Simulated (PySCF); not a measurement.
# Finite-field polarisability of Cs⁺ (caesium, charge +1)

[Xe], closed-shell 1S. Computed with PySCF 2.14 in aug-cc-pwCVTZ-X2C, with scalar relativity by spin-free X2C-1e. Frozen: [Kr] 4d10. Energy changes in a uniform field (μhartree):

| axis | F (au) | HF | MP2 | CCSD | CCSD(T) |
| --- | --- | --- | --- | --- | --- |
| x | 0.0036 | -101.660 | -103.259 | -103.270 | -103.518 |
| x | 0.0072 | -406.712 | -413.115 | -413.158 | -414.151 |

Derive α along x at CCSD(T) from the two fields.

With ΔE = −αF²/2 − γF⁴/24, α = −(16 ΔE(F) − ΔE(2F))/(6F²) = 15.97 bohr³.

And the mean polarisability at each level?

HF 15.69, MP2 15.93, CCSD 15.94, CCSD(T) 15.97 bohr³.
